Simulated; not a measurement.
Species: Tm+. Configuration: [Kr] 4d10 4f13 5s1 5p6 6s1 6p1 (not the ground configuration). Method: Dirac Kohn-Sham, LDA (Slater exchange, Perdew-Wang correlation), spin-unpolarised, spherical densities, finite nucleus; open shells are shared between the two j in proportion to 2j + 1; Fermi nuclear charge, rms radius 5.2256 fm; computed with a radial shooting solver on a logarithmic mesh with Libxc functionals.

Unscreened Slater integrals over Kohn-Sham orbitals (hartree). Large and small components are both included. Empty in this configuration: 5d3/2.

\begin{tabular}{lr}
integral & value \\ \hline
F0(6p3/2,6p3/2) & 0.21172 \\
F2(6p3/2,6p3/2) & 0.11558 \\
F0(6p3/2,6p1/2) & 0.21793 \\
G2(6p3/2,6p1/2) & 0.11742 \\
F0(6p3/2,6s1/2) & 0.23542 \\
G1(6p3/2,6s1/2) & 0.13921 \\
F0(6p3/2,4f7/2) & 0.27956 \\
F2(6p3/2,4f7/2) & 0.032394 \\
G2(6p3/2,4f7/2) & 0.0087603 \\
G4(6p3/2,4f7/2) & 0.0078324 \\
F0(6p3/2,5d3/2) & 0.25444 \\
F2(6p3/2,5d3/2) & 0.091664 \\
G1(6p3/2,5d3/2) & 0.054867 \\
G3(6p3/2,5d3/2) & 0.041709 \\
F0(6p1/2,6p1/2) & 0.22501 \\
F0(6p1/2,6s1/2) & 0.24523 \\
G1(6p1/2,6s1/2) & 0.15802 \\
F0(6p1/2,4f7/2) & 0.29620 \\
G4(6p1/2,4f7/2) & 0.0088053 \\
F0(6p1/2,5d3/2) & 0.26776 \\
G1(6p1/2,5d3/2) & 0.070208 \\
F0(6s1/2,6s1/2) & 0.27489 \\
F0(6s1/2,4f7/2) & 0.35815 \\
G3(6s1/2,4f7/2) & 0.014102 \\
F0(6s1/2,5d3/2) & 0.31277 \\
G2(6s1/2,5d3/2) & 0.098609 \\
F0(4f7/2,4f7/2) & 1.1983 \\
F2(4f7/2,4f7/2) & 0.55521 \\
F4(4f7/2,4f7/2) & 0.34562 \\
F6(4f7/2,4f7/2) & 0.24789 \\
F0(4f7/2,5d3/2) & 0.51805 \\
F2(4f7/2,5d3/2) & 0.12286 \\
G3(4f7/2,5d3/2) & 0.049003 \\
G5(4f7/2,5d3/2) & 0.036512 \\
F0(5d3/2,5d3/2) & 0.39870 \\
F2(5d3/2,5d3/2) & 0.20227 \\
\end{tabular}

Run time: the run behind this needed 0.28 s of wall time on one thread of Arm Neoverse N1. The host was shared with other jobs.
